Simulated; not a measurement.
All-electron atom: neutral caesium in [Kr] 4d10 5s1 5p6 6s2 (not the ground configuration).

All-electron calculation, Dirac Kohn-Sham, B86b exchange with PBE correlation, spin-unpolarised, spherical densities, finite nucleus; Fermi nuclear charge, rms radius 4.8041 fm. Program: a radial shooting solver on a logarithmic mesh with Libxc functionals.

Energy parts (eV):
total: -211971.70
kinetic: 225715.28
electron-nucleus: -515103.11
Hartree: 82673.59
exchange-correlation: -5257.47

Orbitals (lengths in bohr, moments of r in powers of bohr):
orbital,occ.,eigenvalue (eV),<r>,<r^2>
1s1/2,2,-35778.84,0.02611,0.0009250
2s1/2,2,-5615.515,0.1117,0.01477
2p1/2,2,-5283.369,0.09402,0.01088
2p3/2,4,-4931.026,0.09991,0.01216
3s1/2,2,-1172.471,0.2987,0.1021
3p1/2,2,-1033.695,0.2887,0.09685
3p3/2,4,-966.1709,0.3004,0.1047
3d3/2,4,-722.3134,0.2713,0.08708
3d5/2,6,-707.9796,0.2751,0.08934
4s1/2,2,-226.2310,0.6945,0.5445
4p1/2,2,-176.4123,0.7202,0.5905
4p3/2,4,-162.6313,0.7476,0.6360
4d3/2,4,-81.5857,0.8288,0.7993
4d5/2,6,-79.2929,0.8390,0.8191
5s1/2,1,-31.3213,1.706,3.272
5p1/2,2,-18.7564,1.946,4.300
5p3/2,4,-16.9554,2.031,4.686
5d3/2,0,-2.1156,3.623,15.96
5d5/2,0,-2.0079,3.702,16.68
6s1/2,2,-3.1820,4.887,26.97
6p1/2,0,-1.3318,6.349,45.93
6p3/2,0,-1.2014,6.608,49.78

The highest occupied level is 6s1/2 at -3.182 eV. The density falls to 0.001 e/bohr^3 at r = 5.58 bohr.

Cost: the run behind this took 0.14 s (wall time) on one thread (processor not recorded).
